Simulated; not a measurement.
Values are calculated unless marked as measured or tabulated.
Task: Isoelectronic series with 39 electrons, all held in the configuration [Kr] 4d1 5s2, which need not be the ground one along the series. Code: a radial shooting solver on a logarithmic mesh with Libxc functionals. Model: scalar-relativistic Kohn-Sham, r2SCAN, spin-polarised, spherical densities, finite nucleus; open shells are filled with parallel spins first (spin-orbit coupling, left out, can overturn this in heavy ions); meta-GGA in the generalised Kohn-Sham scheme; Fermi nuclear charge, rms radius of each element as measured or else 0.836 A^(1/3) + 0.57 fm. Total energies (hartree) and mean radii <r> (bohr) (* marks an orbital that is empty in some or all of the ions):

ion    E (hartree)  5p down*  5p up*  4d down*  5s down   5s up   4d up  4p down
Ag8+   -5295.14209     1.908   1.896     1.028    1.779   1.770   1.025   0.9148
Cs16+   -7682.2811     1.282   1.278    0.7099    1.224   1.221  0.7092   0.6771
Eu24+  -10568.9203    0.9769  0.9753    0.5491   0.9409  0.9393  0.5487   0.5390
Lu32+  -13984.9140    0.7911  0.7902    0.4492   0.7638  0.7628  0.4490   0.4475
Au40+  -17969.7646    0.6645  0.6639    0.3804   0.6406  0.6399  0.3802   0.3819
Am56+  -27870.8731    0.5011  0.5008    0.2910   0.4774  0.4770  0.2909   0.2934
Lr64+  -33955.1209    0.4449  0.4447    0.2601   0.4193  0.4190  0.2600   0.2620
Rg72+  -40964.5257    0.3990  0.3989    0.2349   0.3706  0.3704  0.2349   0.2360

Estimate the row of Fr48+.

Result: E (hartree) -22575.0814; 5p down* 0.5720; 5p up* 0.5716; 4d down* 0.3298; 5s down 0.5489; 5s up 0.5485; 4d up 0.3297; 4p down 0.3324.

Cost: 9 timed runs behind this took 0.22 to 0.25 s of wall time each (median 0.24 s), on one thread (processor not recorded).
